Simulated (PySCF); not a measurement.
C$_{2}$H$_{10}$BN, triplet, at the geometry of the source list (a higher spin typed on purpose: for a closed-shell molecule this is an excited state); PBE0/6-31G*, C-PCM(dichloromethane) run with PySCF.

Input for PySCF:
```python
from pyscf import gto, scf, dft, solvent

mol = gto.M(
    atom='''
B     1.26020000    0.28390000    0.81230000
H     1.85310000   -0.72140000    1.06560000
H     1.76700000    0.91240000   -0.06500000
H     1.04010000    0.93760000    1.78550000
C    -0.11100000   -1.14090000   -0.83980000
N    -0.21510000   -0.19050000    0.25820000
C    -1.04030000    0.95310000   -0.10690000
H    -1.09610000   -1.46880000   -1.18590000
H     0.41770000   -0.66490000   -1.66360000
H     0.46640000   -2.00490000   -0.51880000
H    -0.62900000   -0.65580000    1.06190000
H    -2.04250000    0.64620000   -0.42110000
H    -0.55490000    1.48450000   -0.92360000
H    -1.11570000    1.62940000    0.74110000
''',
    basis='6-31g*',
    spin=2,
    verbose=4,
)

mf = dft.UKS(mol)
mf.xc = 'pbe0'
mf = mf.PCM()
mf.with_solvent.method = 'C-PCM'
mf.with_solvent.eps = 8.93
mf.kernel()
```

The log (banner, timings and long lists left out):

```
PySCF version 2.14.0

[INPUT] verbose = 4
[INPUT] num. atoms = 14
[INPUT] num. electrons = 34
[INPUT] charge = 0
[INPUT] spin (= nelec alpha-beta = 2S) = 2
[INPUT] symmetry False subgroup None
[INPUT] Mole.unit = angstrom
[INPUT] Symbol           X                Y                Z      unit          X                Y                Z       unit  Magmom
[...]
nuclear repulsion = 136.731156947478
number of shells = 44
number of NR pGTOs = 148
number of NR cGTOs = 76
basis = 6-31g*
ecp = {}

******** <class 'pyscf.solvent._attach_solvent.PCMUKS'> ********
method = PCMUKS
initial guess = minao
damping factor = 0
level_shift factor = 0
DIIS = <class 'pyscf.scf.diis.CDIIS'>
diis_start_cycle = 1
diis_space = 8
diis_damp = 0
SCF conv_tol = 1e-09
SCF conv_tol_grad = None
SCF max_cycles = 50
direct_scf = True
direct_scf_tol = 1e-13
number electrons alpha = 18  beta = 16
XC library pyscf.dft.libxc version 7.1.2
    S. Lehtola, C. Steigemann, M. J. T. Oliveira, and M. A. L. Marques,  SoftwareX 7, 1–5 (2018)
XC functionals = pbe0
    C. Adamo and V. Barone,  J. Chem. Phys. 110, 6158 (1999)
    M. Ernzerhof and G. E. Scuseria,  J. Chem. Phys. 110, 5029 (1999)
radial grids:
    Treutler-Ahlrichs [JCP 102, 346 (1995); DOI:10.1063/1.469408] (M4) radial grids

becke partition: Becke, JCP 88, 2547 (1988); DOI:10.1063/1.454033
pruning grids: <function nwchem_prune>
grids dens level: 3
symmetrized grids: False
atomic radii adjust function: <function treutler_atomic_radii_adjust>
small_rho_cutoff = 0
******** <class 'pyscf.solvent.pcm.PCM'> (In testing) ********

WARN: PCM is an experimental feature. It is still in testing.
Features and APIs may be changed in the future.

lebedev_order = 29 (302 grids per sphere)
eps = 8.93
frozen = False
Set gradient conv threshold to 3.16228e-05
tot grids = 154264
PCM E_diel = -0.000321658598075865
Solvent Energy = -0.000321658598075865
init E= -161.726301030253

PCM E_diel = -0.0290073226387887
Solvent Energy = -0.0290073226387887
cycle= 1 E= -161.222962571268  delta_E= 0.503  |g|= 0.298  |ddm|= 4.82

PCM E_diel = -0.0129375281582424
Solvent Energy = -0.0129375281582424
cycle= 2 E= -161.136962463825  delta_E= 0.086  |g|= 0.571  |ddm|= 2.38

PCM E_diel = -0.00377988563258653
Solvent Energy = -0.00377988563258653
cycle= 3 E= -161.295301043552  delta_E= -0.158  |g|= 0.125  |ddm|= 1.02

PCM E_diel = -0.00379481064242388
Solvent Energy = -0.00379481064242388
cycle= 4 E= -161.304985317589  delta_E= -0.00968  |g|= 0.0739  |ddm|= 0.437

PCM E_diel = -0.00407009522991817
Solvent Energy = -0.00407009522991817
cycle= 5 E= -161.308258726183  delta_E= -0.00327  |g|= 0.0309  |ddm|= 0.264

PCM E_diel = -0.00464909678050125
Solvent Energy = -0.00464909678050125
cycle= 6 E= -161.309618430947  delta_E= -0.00136  |g|= 0.0193  |ddm|= 0.245

PCM E_diel = -0.00500068786572025
Solvent Energy = -0.00500068786572025
cycle= 7 E= -161.31030792859  delta_E= -0.000689  |g|= 0.0157  |ddm|= 0.136

PCM E_diel = -0.00534419331096072
Solvent Energy = -0.00534419331096072
cycle= 8 E= -161.310879275145  delta_E= -0.000571  |g|= 0.00916  |ddm|= 0.123

PCM E_diel = -0.00567094151482413
Solvent Energy = -0.00567094151482413
cycle= 9 E= -161.311428422971  delta_E= -0.000549  |g|= 0.00377  |ddm|= 0.117

PCM E_diel = -0.00570047846757967
Solvent Energy = -0.00570047846757967
cycle= 10 E= -161.311614831075  delta_E= -0.000186  |g|= 0.00276  |ddm|= 0.0649

PCM E_diel = -0.00561808658488918
Solvent Energy = -0.00561808658488918
cycle= 11 E= -161.311655819738  delta_E= -4.1e-05  |g|= 0.0017  |ddm|= 0.0415

PCM E_diel = -0.00552444672182695
Solvent Energy = -0.00552444672182695
cycle= 12 E= -161.311690217877  delta_E= -3.44e-05  |g|= 0.000869  |ddm|= 0.0545

PCM E_diel = -0.00548384471994412
Solvent Energy = -0.00548384471994412
cycle= 13 E= -161.31169703477  delta_E= -6.82e-06  |g|= 0.000883  |ddm|= 0.0186

PCM E_diel = -0.00541460271946767
Solvent Energy = -0.00541460271946767
cycle= 14 E= -161.311703505068  delta_E= -6.47e-06  |g|= 0.000908  |ddm|= 0.0248

PCM E_diel = -0.0054059583008389
Solvent Energy = -0.0054059583008389
cycle= 15 E= -161.311706549602  delta_E= -3.04e-06  |g|= 0.000646  |ddm|= 0.00758

PCM E_diel = -0.00539228316199617
Solvent Energy = -0.00539228316199617
cycle= 16 E= -161.311710947569  delta_E= -4.4e-06  |g|= 0.000653  |ddm|= 0.00522

PCM E_diel = -0.00536654526360414
Solvent Energy = -0.00536654526360414
cycle= 17 E= -161.311729719138  delta_E= -1.88e-05  |g|= 0.000611  |ddm|= 0.0198

PCM E_diel = -0.00536156833784267
Solvent Energy = -0.00536156833784267
cycle= 18 E= -161.311742293293  delta_E= -1.26e-05  |g|= 0.000554  |ddm|= 0.0154

PCM E_diel = -0.00538467638346264
Solvent Energy = -0.00538467638346264
cycle= 19 E= -161.311744674797  delta_E= -2.38e-06  |g|= 0.000524  |ddm|= 0.00948

PCM E_diel = -0.00541023506637744
Solvent Energy = -0.00541023506637744
cycle= 20 E= -161.311765237004  delta_E= -2.06e-05  |g|= 0.000734  |ddm|= 0.0482

PCM E_diel = -0.0054344516163338
Solvent Energy = -0.0054344516163338
cycle= 21 E= -161.311765878297  delta_E= -6.41e-07  |g|= 0.000449  |ddm|= 0.00872

PCM E_diel = -0.00545442493920322
Solvent Energy = -0.00545442493920322
cycle= 22 E= -161.311766034811  delta_E= -1.57e-07  |g|= 9.9e-05  |ddm|= 0.00605

PCM E_diel = -0.00546205227394088
Solvent Energy = -0.00546205227394088
cycle= 23 E= -161.311766168992  delta_E= -1.34e-07  |g|= 8.95e-05  |ddm|= 0.00513

PCM E_diel = -0.00546577014091187
Solvent Energy = -0.00546577014091187
cycle= 24 E= -161.311766160912  delta_E= 8.08e-09  |g|= 0.000139  |ddm|= 0.00307

PCM E_diel = -0.00546387386313678
Solvent Energy = -0.00546387386313678
cycle= 25 E= -161.311766196479  delta_E= -3.56e-08  |g|= 5.9e-05  |ddm|= 0.00406

PCM E_diel = -0.0054620047047825
Solvent Energy = -0.0054620047047825
cycle= 26 E= -161.311766226969  delta_E= -3.05e-08  |g|= 1.88e-05  |ddm|= 0.00222

PCM E_diel = -0.00546217099321247
Solvent Energy = -0.00546217099321247
cycle= 27 E= -161.311766228361  delta_E= -1.39e-09  |g|= 3.59e-06  |ddm|= 0.000377

PCM E_diel = -0.00546214442792845
Solvent Energy = -0.00546214442792845
cycle= 28 E= -161.311766228408  delta_E= -4.67e-11  |g|= 1.04e-06  |ddm|= 6.83e-05

PCM E_diel = -0.00546219993895079
Solvent Energy = -0.00546219993895079
Extra cycle  E= -161.311766228408  delta_E= -5.68e-14  |g|= 1.19e-06  |ddm|= 1.66e-05
converged SCF energy = -161.311766228408  <S^2> = 2.0051519  2S+1 = 3.0034326
```
